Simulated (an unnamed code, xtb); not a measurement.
**C5H8S2: 9 structures ranked**

9 gas-phase structures of C5H8S2, from a drawn sample of its isomers (lower ones may exist). Each was relaxed with GFN2-xTB; where two conformers were screened, the lower at r2SCAN-D4/def2-SVP is listed:

A. `CC(=S)[C@@H]1CCS1`, a singlet
B. `C=C(C)SC(C)=S`, a singlet
C. `C1=CSCSCC1`, a singlet
D. `CCC1=CSCS1`, a singlet
E. `CC1=CCCSS1`, a singlet
F. `CC(=S)C1(S)CC1`, a singlet
G. `C1CC2(CSC2)S1`, a singlet
H. `C=C1SCCCS1`, a singlet
I. `S=C1CCC[C@@H]1S`, a singlet

Task: Which do you expect lowest at r2SCAN-D4/def2-SVP, and how would the others follow?

Result: Calculated order at r2SCAN-D4/def2-SVP: I (0.0), E (0.9), D (6.2), H (6.9), C (11.8), B (12.7), A (16.4), F (20.1), G (22.9) kcal/mol. Less than 1 kcal/mol parts I and E; D and H; C and B, so the order within those pairs means little. CCSD(T)/def2-SVP + ΔMP2/def2-TZVPP after further relaxation puts E lowest instead.

Energies above the lowest of each column, in kcal/mol; the last columns are at B3LYP-D3(BJ)/def2-SVP geometries and were run for some of them only (a dash: not run or not comparable):

```csv
structure,GFN2-xTB,HF/STO-3G,r2SCAN-D4/def2-SVP,B3LYP-D3(BJ)/def2-SVP,CCSD(T)/def2-SVP + ΔMP2/def2-TZVPP
I,5.7,16.3,0.0,0.6,1.9
E,0.0,4.5,0.9,0.0,0.0
D,14.7,0.0,6.2,5.7,4.0
H,19.8,8.8,6.9,6.5,6.7
C,23.3,14.1,11.8,10.4,11.4
B,28.5,50.0,12.7,11.0,–
A,20.2,32.0,16.4,–,–
F,26.4,58.1,20.1,–,–
G,15.7,4.4,22.9,–,–
```

CCSD(T)/def2-SVP + ΔMP2/def2-TZVPP puts E lowest of those it was run on; HF/STO-3G picks D, r2SCAN-D4/def2-SVP picks I. CCSD(T)/def2-SVP + ΔMP2/def2-TZVPP orders those it was run on as E (0.0), I (1.9), D (4.0), H (6.7), C (11.4) kcal/mol. Flexible structures stand in one conformer each, not always the lowest. Frequencies (GFN2-xTB) were run for C, D, E, H, I alone. The ΔMP2 step shifts differences by up to 6.5 kcal/mol, which makes them less sure. ΔMP2 is the change of the MP2 energy from the smaller to the larger basis.

Over these structures GFN2-xTB departs from r2SCAN-D4/def2-SVP by 5.3 kcal/mol on average once a common shift is removed. The r2SCAN-D4/def2-SVP energy: about 2.3 s on a shared host. (unnamed code, xtb 6.7.1.)

Hardware for the timed runs behind this: 4 threads of Arm Neoverse V2. The machines were shared, and the unnamed code was a development build.
